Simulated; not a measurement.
A geometry optimisation was started from the structure below. OsO, multiplicity 1.

```xyz
2

Os    -0.0074     0.0199    -0.9449
O      0.0074    -0.0199     0.9449
```
Charge 0, spin multiplicity 1.

Level of theory: r2SCAN/def2-TZVP with def2 ECPs, unrestricted.

After 4 energy evaluations the energy has fallen by 24.4 kcal/mol and the intended bonds are there. The end point (C∞v): minimum.

Final geometry:
Distances (Å): Os1–O2 1.651.

At this level the state lies 7.36 kcal/mol above the end found at multiplicity 5. With <S²> = 1.26, this M_S = 0 solution mixes singlet and higher spin states and is not a pure singlet. Spin–orbit coupling is left out, which matters for heavy atoms. Bonds are judged by distance (1.2 times the sum of covalent radii, 1.32 for bridging hydrogen, 1.5 where pieces are held stiffly; atoms across a flat four-ring of two O, N, S or halogen bridges, and doubly bridged s-block atoms, are not joined).
